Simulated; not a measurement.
Program: an electronic-structure code.

Input file:

```yaml
crystal:
  periodic: [false, false, false]
  atoms:
    - { symbol: Si, position_ang: [-0.350743, -1.075785, 0.948818] }
    - { symbol: C, position_ang: [0.809526, 0.118071, 0.093425] }
    - { symbol: Al, position_ang: [-0.062769, 1.188631, -1.182108] }
    - { symbol: Cl, position_ang: [-0.333027, 0.564263, -3.13241] }
    - { symbol: Cl, position_ang: [-0.878708, 3.023322, -0.698412] }
    - { symbol: H, position_ang: [-1.405313, -0.341868, 1.620281] }
    - { symbol: H, position_ang: [0.369825, -1.869471, 1.925291] }
    - { symbol: H, position_ang: [-0.952883, -1.959991, -0.029464] }
    - { symbol: H, position_ang: [1.608292, -0.457675, -0.394701] }
    - { symbol: H, position_ang: [1.278801, 0.759603, 0.852181] }
basis:
  gaussian: { orbitals: STO-3G }
hamiltonian:
  xc: lda
md:
  timestep: 0.5
  n_steps: 25
  ensemble: berendsen
  temperature: 300.0
  initial_velocities: maxwell_boltzmann
  seed: 389724
  friction: 0.01
scf:
  lower_state_search: "off"
```

Run as:

```bash
$ dft run input.yaml --threads 1 --pin off --max-ram 2048MiB --backend cpu --events-out ev --progress --plain --runs-dir out
```

Problem. What happens when this is run?

Solution. The input was rejected before any iteration.

```
Error: YAML parse error: error: line 21 column 13: unknown variant `berendsen`, expected one of nve, nve_milne, nvt_langevin, nvt_nose_hoover, npt_langevin
  --> <input>:21:13
   |
19 |   timestep: 0.5
20 |   n_steps: 25
21 |   ensemble: berendsen
   |             ^ unknown variant `berendsen`, expected one of nve, nve_milne, nvt_langevin, nvt_nose_hoover, npt_langevin
22 |   temperature: 300.0
23 |   initial_velocities: maxwell_boltzmann
```

Time and hardware: the LDA/STO-3G dynamics run behind this (10 atoms in its input) lasted 0.02 s of wall time on one thread of Arm Neoverse V2. The host was shared with other jobs. The program was a development build.
